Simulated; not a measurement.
Results of a calculation; reference values are marked as such.
All-electron atom: Lr51+ in [Kr] 4d10 4f6.

Level of theory: scalar-relativistic Kohn-Sham, PBE, spin-polarised, spherical densities, point nucleus; open shells are filled with parallel spins first (spin-orbit coupling, left out, can overturn this in heavy ions) (a radial shooting solver on a logarithmic mesh with Libxc functionals).

Energy parts (hartree):
| part | energy |
|---|---|
| total | -35816.4588 |
| kinetic | 45285.5928 |
| electron-nucleus | -88641.2327 |
| Hartree | 8022.4330 |
| exchange-correlation | -483.2519 |

Orbitals (lengths in bohr, moments of r in powers of bohr; r(90%) holds 90 % of the orbital's charge):
| orbital | occ. | eigenvalue (hartree) | r(90%) | <1/r> |
|---|---|---|---|---|
| 1s up | 1 | -5760.325 | 0.0214 | 154.8 |
| 1s down | 1 | -5760.326 | 0.0214 | 154.8 |
| 2s up | 1 | -1197.417 | 0.0751 | 36.48 |
| 2s down | 1 | -1197.403 | 0.0751 | 36.48 |
| 2p up | 3 | -963.2059 | 0.0760 | 27.99 |
| 2p down | 3 | -963.1898 | 0.0760 | 28.00 |
| 3s up | 1 | -376.1571 | 0.182 | 13.28 |
| 3s down | 1 | -375.7508 | 0.181 | 13.29 |
| 3p up | 3 | -312.5951 | 0.195 | 10.96 |
| 3p down | 3 | -312.1370 | 0.195 | 10.97 |
| 3d up | 5 | -268.1167 | 0.184 | 10.01 |
| 3d down | 5 | -267.7580 | 0.184 | 10.02 |
| 4s up | 1 | -158.3693 | 0.364 | 6.066 |
| 4s down | 1 | -157.7782 | 0.364 | 6.053 |
| 4p up | 3 | -136.4847 | 0.396 | 5.197 |
| 4p down | 3 | -135.9581 | 0.397 | 5.185 |
| 4d up | 5 | -119.0839 | 0.408 | 4.756 |
| 4d down | 5 | -118.5580 | 0.408 | 4.743 |
| 4f up | 6 | -103.3593 | 0.386 | 4.460 |
| 4f down | 0 | -102.7137 | 0.387 | 4.451 |
| 5s up | 0 | -85.54028 | 0.635 | 3.282 |
| 5s down | 0 | -85.27784 | 0.636 | 3.272 |
| 5p up | 0 | -76.37413 | 0.687 | 2.911 |
| 5p down | 0 | -76.14962 | 0.688 | 2.903 |

The highest occupied level is 4f up at -2812.5 eV. Summed over all electrons, <r^2> = 2.359 bohr^2, which gives a Langevin (diamagnetic) susceptibility term of -1.87 x 10^-6 cm^3/mol.

Timing: the calculation behind this took 0.19 s (wall time) on one thread (processor not recorded).
